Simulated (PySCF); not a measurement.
The aim was a calculation of CaF, charge +1, singlet, at a GFN2-xTB geometry (such geometries of metal compounds can be far from the true shape) with PySCF with B3LYP/cc-pVDZ, TDA.

PySCF was given this input:
```python
from pyscf import gto, scf, dft, tdscf

mol = gto.Mole()
mol.atom = '''
    Ca   -0.000000   -0.000000   -0.613052
    F     0.000000    0.000000    1.362338
'''
mol.basis = 'cc-pvdz'
mol.charge = 1
mol.spin = 0
mol.verbose = 4
mol.build()

mf = dft.RKS(mol)
mf.xc = 'b3lyp'
mf.kernel()
td = mf.TDDFT_TDA()
td.nstates = 5
td.kernel()
td.analyze()
```

Output, abridged:

```
direct_scf_tol = 1e-13
XC library pyscf.dft.libxc version 7.1.2
    S. Lehtola, C. Steigemann, M. J. T. Oliveira, and M. A. L. Marques,  SoftwareX 7, 1–5 (2018)
XC functionals = b3lyp
    P. J. Stephens, F. J. Devlin, C. F. Chabalowski, and M. J. Frisch,  J. Phys. Chem. 98, 11623 (1994)
radial grids:
    Treutler-Ahlrichs [JCP 102, 346 (1995); DOI:10.1063/1.469408] (M4) radial grids

becke partition: Becke, JCP 88, 2547 (1988); DOI:10.1063/1.454033
pruning grids: <function nwchem_prune>
grids dens level: 3
symmetrized grids: False
atomic radii adjust function: <function treutler_atomic_radii_adjust>
small_rho_cutoff = 0
Set gradient conv threshold to 3.16228e-05
Initial guess from minao.
tot grids = 34688
init E= -777.366825667557
  HOMO = -0.539599657295989  LUMO = -0.143565229162201  gap/eV = 10.77665
cycle= 1 E= -777.157594555112  delta_E= 0.209  |g|= 0.779  |ddm|= 1.37
  HOMO = -0.320952228629382  LUMO = -0.309698753508728  gap/eV = 0.30622
cycle= 2 E= -772.712068579396  delta_E= 4.45  |g|= 4.69  |ddm|= 2.99
  HOMO = -0.471451481952533  LUMO = -0.27989814080294  gap/eV = 5.21243
cycle= 3 E= -777.262753561338  delta_E= -4.55  |g|= 0.42  |ddm|= 2.48
  HOMO = -0.504470485379087  LUMO = -0.293193666201602  gap/eV = 5.74914
cycle= 4 E= -777.286804759565  delta_E= -0.0241  |g|= 0.111  |ddm|= 0.15
  HOMO = -0.516813662294217  LUMO = -0.287807007682706  gap/eV = 6.23159
cycle= 5 E= -777.289372912301  delta_E= -0.00257  |g|= 0.0292  |ddm|= 0.0695
  HOMO = -0.521326816977494  LUMO = -0.28719130104158  gap/eV = 6.37115
cycle= 6 E= -777.289534081602  delta_E= -0.000161  |g|= 0.00121  |ddm|= 0.0192
  HOMO = -0.521390918865238  LUMO = -0.287265908563964  gap/eV = 6.37087
cycle= 7 E= -777.289534441165  delta_E= -3.6e-07  |g|= 0.000301  |ddm|= 0.00114
  HOMO = -0.521321895013678  LUMO = -0.287272458759969  gap/eV = 6.36881
cycle= 8 E= -777.289534460075  delta_E= -1.89e-08  |g|= 3.43e-05  |ddm|= 0.000208
  HOMO = -0.521314460682244  LUMO = -0.287271962505652  gap/eV = 6.36862
cycle= 9 E= -777.28953446029  delta_E= -2.16e-10  |g|= 3.13e-06  |ddm|= 2.04e-05
  HOMO = -0.521312962454443  LUMO = -0.287272171140627  gap/eV = 6.36857
Extra cycle  E= -777.289534460283  delta_E= 7.5e-12  |g|= 7.38e-06  |ddm|= 6.93e-06
converged SCF energy = -777.289534460283
Traceback (most recent call last):
  File "input.py", line 17, in <module>
  File "site-packages/pyscf/scf/hf.py", line 1813, in __getattr__
AttributeError: 'RKS' object has no attribute 'TDDFT_TDA'
```

Problem. Why isn't this the intended calculation, and what should change?

Solution. The class name is misspelt. The run stops with an error: `AttributeError: 'RKS' object has no attribute 'TDDFT_TDA'`. Mend: TDA.
```diff
 mf.kernel()
-td = mf.TDDFT_TDA()
+td = mf.TDA()
 td.nstates = 5
```
The mended run converges to -777.28953 Eh.
